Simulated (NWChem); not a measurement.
```csv
,SMILES,formula,geometry optimised at
A,N[Se]S,NH3SeS,PBE0/def2-SVP
B,[NH2][Mg][SH],MgNH3S,PBE0/def2-SVP
C,[InH]([Br])[Cl],InHBrCl,PBE0/def2-SVP
D,[Br][InH2],InH2Br,PBE0/def2-SVP
```

Q: Rank by vertical ionisation energy (ΔSCF), lowest first, as NWChem gives it at PBE/def2-SVP; def2 core potentials past Kr. Flexible species stand in one conformer each, which need not be the lowest.

A: B (8.25 eV), A (8.82 eV), D (9.71 eV), C (10.14 eV)
